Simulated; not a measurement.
Reactions of C4H6, SMILES `CC#CC`.

Program: an electronic-structure code. Geometries: PBE0-D4/def2-TZVP. ΔE: electronic, gas phase. CBS: MP2 limit from def2 TZ/QZ plus the TZ coupled-cluster correction, frozen cores. This one scheme is used for every species. Functionals use def2-TZVPP. Elements past krypton have def2 core potentials. For Br, Sn outer-core shells are correlated without core-valence functions, which leaves a few kJ/mol of doubt a bond. Scalar relativity is left out up to krypton. One conformer a species, not always the lowest.

```json
{"reaction": "`CC#CC` + `[OH][SnH]([OH])[Br]` → `C[O][SnH]([OH])[Br]` + `C#CC`", "PBE-D4 (kJ/mol)": "82", "CCSD/CBS(def2) (kJ/mol)": "77", "r2SCAN-D4 (kJ/mol)": "82", "HF/CBS(def2) (kJ/mol)": "74", "CCSD(T)/CBS(def2) (kJ/mol)": "76"}
{"reaction": "`CC#CC` + `[NH2][AlH][Cl]` → `C[NH][AlH][Cl]` + `C#CC`", "PBE-D4 (kJ/mol)": "64", "CCSD/CBS(def2) (kJ/mol)": "61", "r2SCAN-D4 (kJ/mol)": "66", "HF/CBS(def2) (kJ/mol)": "63", "CCSD(T)/CBS(def2) (kJ/mol)": "61"}
{"reaction": "`CC#CC` + `[NH2][AlH][OH]` → `C[NH][AlH][OH]` + `C#CC`", "PBE-D4 (kJ/mol)": "67", "CCSD/CBS(def2) (kJ/mol)": "64", "r2SCAN-D4 (kJ/mol)": "69", "HF/CBS(def2) (kJ/mol)": "65", "CCSD(T)/CBS(def2) (kJ/mol)": "64"}
{"reaction": "`CC#CC` + SiH₄ → `CC#C[SiH3]` + CH₄", "PBE-D4 (kJ/mol)": "-63", "CCSD/CBS(def2) (kJ/mol)": "-67", "r2SCAN-D4 (kJ/mol)": "-69", "HF/CBS(def2) (kJ/mol)": "-63", "CCSD(T)/CBS(def2) (kJ/mol)": "-69"}
{"reaction": "`CC#CC` + `N[SiH](N)[SiH3]` → `CN[SiH](N)[SiH3]` + `C#CC`", "PBE-D4 (kJ/mol)": "63", "CCSD/CBS(def2) (kJ/mol)": "60", "r2SCAN-D4 (kJ/mol)": "64", "HF/CBS(def2) (kJ/mol)": "61", "CCSD(T)/CBS(def2) (kJ/mol)": "59"}
{"reaction": "`CC#CC` + H₂S → `CC#CS` + CH₄", "PBE-D4 (kJ/mol)": "5", "CCSD/CBS(def2) (kJ/mol)": "17", "r2SCAN-D4 (kJ/mol)": "7", "HF/CBS(def2) (kJ/mol)": "24", "CCSD(T)/CBS(def2) (kJ/mol)": "14"}
{"reaction": "`CC#CC` + `C#CC1CC1` → `CC#CC#CC1CC1` + CH₄", "PBE-D4 (kJ/mol)": "-62", "CCSD/CBS(def2) (kJ/mol)": "-33", "r2SCAN-D4 (kJ/mol)": "-61", "HF/CBS(def2) (kJ/mol)": "-24", "CCSD(T)/CBS(def2) (kJ/mol)": "-39"}
```

Largest T1 diagnostic: 0.012, for `C[O][SnH]([OH])[Br]`.

Wall times of runs on species here (3 to 16 atoms): PBE0-D4/def2-TZVPP single point (17 runs), 0.25 to 7 s each on 2 to 4 threads, plus one NVIDIA H100 GPU for 2 of the runs; PBE0-D4/def2-TZVP vibrational analysis (15 runs), 1.7 s to 4.2 min each on 2 to 4 threads, plus one NVIDIA H100 GPU for 2 of the runs. They ran on various AMD EPYC and Arm Neoverse processors (where recorded). Some hosts and some GPUs were shared, so the times are rough. The program was a development build.
